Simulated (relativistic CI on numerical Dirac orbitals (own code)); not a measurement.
Calculated at this level of theory: Dirac-Coulomb-Breit CI, orbitals from a KLI potential per configuration, model QED, unscaled Slater integrals (own radial code, finite nucleus).

Configuration list (outside the closed core 1s2): 2s²2p², 2s2p³, 2p⁴, 2s²2p3s, 2s²2p3p, 2s²2p3d, 2p³3s, 2p³3p, 2p³3d, 2s2p²3s, 2s2p²3p, 2s2p²3d, 2s²2p4s, 2s²2p4p, 2s²2p4d, 2s²2p4f, 2s²3s², 2s²3s3p, 2s²3s3d, 2s²2p5s, 2s²3p², 2s²2p5p, 2s²2p5d, 2s²2p5f, 2s²2p5g, 2s²3p3d, 2s2p²4s, 2s2p3s², 2s²3d², 2s2p²4p, 2s2p²4d, 2s2p²4f, 2s2p3s3p, 2s2p3s3d, 2s2p3p², 2s2p3p3d. Levels of other configurations are missing.

At this charge energies of transitions that change n are usually good to better than 1 %, and those within a shell (Δn = 0) to a few per cent.

Outline of the computed level scheme of Fm XCV. Lowest level of each configuration: 2s²2p² ³P0 at 0.0 eV; 2s2p³ ³P°2 at 6597.2 eV; 2p⁴ ³P2 at 13392.5 eV; 2s²2p3s ³P°0 at 22057.3 eV; 2s²2p3p ³D1 at 22198.8 eV; 2s2p²3s ⁵P1 at 22542.1 eV; 2s2p²3p ³P°1 at 22700.4 eV; 2s²2p3d ³F°2 at 24126.3 eV; 2s2p²3d ³D1 at 24615.7 eV.

Some strong electric-dipole decays among the lowest 45 levels: 2s²2p3d ³D°1 → 2s²2p² ³P0 (7.6e+15 s⁻¹); 2s2p²3d ³D3 → 2s2p³ ³P°2 (5.4e+15 s⁻¹); 2s²2p3d ³F°3 → 2s²2p² ¹D2 (5.3e+15 s⁻¹); 2s2p²3d ³D2 → 2s2p³ ¹P°1 (4.8e+15 s⁻¹); 2s²2p3d ³P°2 → 2s²2p² ³P1 (4.1e+15 s⁻¹); 2s2p²3p ³P°1 → 2s²2p² ³P0 (2.1e+15 s⁻¹); 2s2p²3p ³D°1 → 2s²2p² ³P0 (1.4e+15 s⁻¹); 2s²2p3s ³P°0 → 2s²2p² ³P1 (1.2e+15 s⁻¹).

LS names give the leading component of a level, which can be under half, so a name can repeat, a term be missing and a line seem to break the LS rules.

Run time: the run behind this took 6.5 s on one thread (processor not recorded).
